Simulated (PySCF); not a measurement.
Mean harmonic wavenumber (cm⁻¹) of eight silicon and germanium compounds: PBE-D3(BJ) beside B3LYP-D3(BJ), computed with PySCF for isolated molecules in the bases named; differences from unrounded values. The eight are the first of their class met in an unordered collection, after screening for sound electronic states; none was chosen by its value. Each level has its own optimised geometry.

```json
[
 {"molecule": "silylphosphine (H₅PSi), SMILES [SiH3]P", "basis": "def2-TZVP", "B3LYP-D3(BJ)": "1230"},
 {"molecule": "C2H4N2OSi, SMILES O[SiH]1N=CC=N1", "basis": "def2-SVP", "B3LYP-D3(BJ)": "1197"},
 {"molecule": "CH6ClFSi2, SMILES [SiH3][Si@@](Cl)(C)F", "basis": "def2-SVP", "B3LYP-D3(BJ)": "1082"},
 {"molecule": "CH₈ClNSi₂, SMILES [SiH2](C)N[SiH2]Cl", "basis": "def2-SVP", "B3LYP-D3(BJ)": "1194"},
 {"molecule": "C3H8OSi2, SMILES C1=C[SiH2][Si@@H]1OC", "basis": "def2-SVP", "B3LYP-D3(BJ)": "1221"},
 {"molecule": "Si(F)(Br)(OH)(OMe) (CH4BrFO2Si), SMILES CO[Si](O)(F)Br", "basis": "def2-SVP", "B3LYP-D3(BJ)": "1122"},
 {"molecule": "C3H8FNSi, SMILES [C@H](/C=N/C)([SiH3])F", "basis": "def2-SVP", "B3LYP-D3(BJ)": "1263"},
 {"molecule": "Ge(OH)3(OMe) (CH6GeO4), SMILES C[O][Ge]([OH])([OH])[OH]", "basis": "def2-SVP", "B3LYP-D3(BJ)": "1215"}
]
```

Question: Estimate the PBE-D3(BJ) values and say how PBE-D3(BJ) differs from B3LYP-D3(BJ) over the set. (The exact figures need the calculation; the answer reports its results.)

Answer: 
| molecule | PBE-D3(BJ) | difference |
|---|---|---|
| silylphosphine (H₅PSi), SMILES [SiH3]P | 1190 | -40 |
| C2H4N2OSi, SMILES O[SiH]1N=CC=N1 | 1159 | -38 |
| CH6ClFSi2, SMILES [SiH3][Si@@](Cl)(C)F | 1052 | -30 |
| CH₈ClNSi₂, SMILES [SiH2](C)N[SiH2]Cl | 1160 | -34 |
| C3H8OSi2, SMILES C1=C[SiH2][Si@@H]1OC | 1185 | -37 |
| Si(F)(Br)(OH)(OMe) (CH4BrFO2Si), SMILES CO[Si](O)(F)Br | 1091 | -31 |
| C3H8FNSi, SMILES [C@H](/C=N/C)([SiH3])F | 1225 | -39 |
| Ge(OH)3(OMe) (CH6GeO4), SMILES C[O][Ge]([OH])([OH])[OH] | 1180 | -35 |
PBE-D3(BJ) lies below B3LYP-D3(BJ) in 8 and above it in 0 of the eight; the mean signed difference is -36 and the largest -40 cm⁻¹.
